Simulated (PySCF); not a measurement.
Choosing a molecule for a target property.

Each SMILES stands for a single optimised conformer of the isolated species, non-relativistic unless stated. Electronic properties by PySCF.

The conformers computed, where there is a choice (atom-mapped SMILES and torsion angles):
- `[CH:1]#[C:2]/[CH:3]=[C:4](/[SiH:5]([CH3:6])[CH3:7])[S@@:8]([CH3:9])=[O:10]`: C3–C4–Si5–C6 105°, C3–C4–S8–C9 85°
- `[CH3:1][C:2]#[C:3][Si@@H:4]1[CH2:5][Si@H:6]([F:7])[C@H:8]1[CH:9]=[O:10]`: Si6–C8–C9–O10 20°

The conformers of `C=CC[C@@H]1CS[Si@H](O)C1=C` and `COC1=C[C@@H](C(C)=S)[SiH2]C1` aren't listed.

Question: Wanted: HOMO energy above -6.3 eV (PBE0/pcSseg-1) and HOMO–LUMO gap below 6.3 eV (PBE0/pcSseg-1), at GFN2-xTB geometries. Which candidate meets both?
A. `C=CC[C@@H]1CS[Si@H](O)C1=C`
B. `COC1=C[C@@H](C(C)=S)[SiH2]C1`
C. `C#C/C=C(\[S@@](C)=O)[SiH](C)C`
D. `[C@@H]1([Si@@H](C[Si@@H]1F)C#CC)C=O`

Answer: B. Computed values:
| species | HOMO energy | HOMO–LUMO gap |
| --- | --- | --- |
| [C@@H]1([Si@@H](C[Si@@H]1F)C#CC)C=O | -7.33 eV | 6.53 eV |
| C=CC[C@@H]1CS[Si@H](O)C1=C | -6.87 eV | 6.12 eV |
| C#C/C=C(\[S@@](C)=O)[SiH](C)C | -6.62 eV | 4.87 eV |
| COC1=C[C@@H](C(C)=S)[SiH2]C1 | -5.99 eV | 4.34 eV |

Timing: 4 timed runs behind this (PBE0/pcSseg-1 NMR shielding; inputs of 19 to 22 atoms) took 74 s to 2.7 min of wall time each, on one thread of various Arm Neoverse and Intel Xeon processors. The hosts were shared, so the times are rough.
